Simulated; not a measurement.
Kinetic energies: the exact non-interacting value of the Kohn-Sham orbitals and orbital-free approximations, as 100 (|E| - |E exact|)/|E exact|, negative where the magnitude is too small. Species: Be [He] 2s2; Ar3+ [Ne] 3s2 3p3; Rf2+ [Rn] 5f14 7s2. Method: non-relativistic Kohn-Sham, LDA (Slater exchange, Perdew-Wang correlation), spin-polarised, spherical densities, point nucleus; computed with a radial shooting solver on a logarithmic mesh with Libxc functionals. Every spin shell is full or empty, so the densities are truly spherical. Functionals are evaluated on that one density, not self-consistently.

functional            Be     Ar3+     Rf2+
exact (hartree)  14.3088  521.972  34320.8
Thomas-Fermi      -10.26    -7.11    -4.23
von Weizsacker     -6.60   -41.09   -67.62
TF + vW           +83.14   +51.80   +28.15
TF + vW/5          +8.42    +4.67    +2.25
APBEK              +0.10    +0.26    +0.05
revAPBEK           +0.92    +0.60    +0.17
Perdew 92          +0.14    -0.55    -0.63
Thakkar            +0.33    -0.11    -0.84
Pearson            -4.20    -1.48    -0.76
DePristo-Kress     -1.38    +0.05    -0.20
Ernzerhof          +2.21    +0.03    -0.45

Timing: 3 timed runs behind this took 0.13 to 0.51 s of wall time each, on one thread (processor not recorded).
